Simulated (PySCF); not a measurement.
CH8InN, neutral, multiplicity 1. Atoms are numbered in the order given.

```xyz
11

In    -0.2711    -0.1733     0.2673
H      0.4364    -1.4106     1.2807
H     -1.8516    -0.4591    -0.4248
C      0.4480     1.8781     0.4459
H     -0.0053     2.3623     1.3250
H      0.1788     2.4773    -0.4378
H      1.5408     1.9116     0.5761
N      0.9723    -0.7393    -1.7174
H      0.7300    -0.1269    -2.4954
H      0.7838    -1.6971    -2.0110
H      1.9767    -0.6579    -1.5634
```
Charge 0, spin multiplicity 1.

Geometry: PBE0-D3(BJ)/def2-SVP. The structure was generated by enumeration; whether it is a known compound was not checked. The def2 effective core potentials stand for the cores of In; spin–orbit coupling is left out.

These are CAM-B3LYP/def2-TZVP in PySCF values and carry that method's errors.

| Property | Value |
|---|---|
| total energy | -287.76175 hartree |
| highest occupied level | -8.13 eV |
| lowest empty level | 0.30 eV |
| orbital gap | 8.43 eV |
| dipole moment | 4.62 D |
| quadrupole, principal values (traceless, Buckingham form, about the centre of nuclear charge) | -8.53, -7.36, 15.89 D·Å |
| mean static polarisability | 64.1 bohr³ (9.49 Å³) |
| polarisability, principal values | 58.9, 61.6, 71.6 bohr³ |
